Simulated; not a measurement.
The gradient vanishes at this geometry of GeH6Si2 (point group Cs).

```xyz
9

Si     0.4223    -0.1632     0.7507
Si     2.1561     0.0093    -0.5117
Ge    -1.8209     0.0758     0.0008
H      0.6412    -0.4529     2.1988
H      3.5507    -0.1458    -0.0118
H      2.0454     0.2964    -1.9686
H     -2.1682    -0.9802    -1.0747
H     -2.0656     1.4809    -0.5975
H     -2.7609    -0.1203     1.2141
```
Charge 0, spin multiplicity 1.

Q: Minimum or saddle, according to PBE/def2-TZVP, restricted?

A: Saddle of order 2, 166i, 70i cm⁻¹. Vibrational wavenumbers (cm⁻¹): 166i, 70i, 93, 316, 322, 406, 473, 501, 516, 578, 676, 771, 841, 850, 882, 2075, 2085, 2091, 2175, 2184, 2214. The lowest imaginary mode moves mainly H4, H6. Stepping along it and relaxing lowers the energy by 0.051 eV: the bonds are kept (that point against this one: another conformation, H–Ge–Si–Si torsions 24/97/143° against 60/180°), and the point group is then C1 (minimum). Another start of this set ends 0.63 eV lower than the final point ([SiH2]1[SiH2][GeH2]1; C2v).
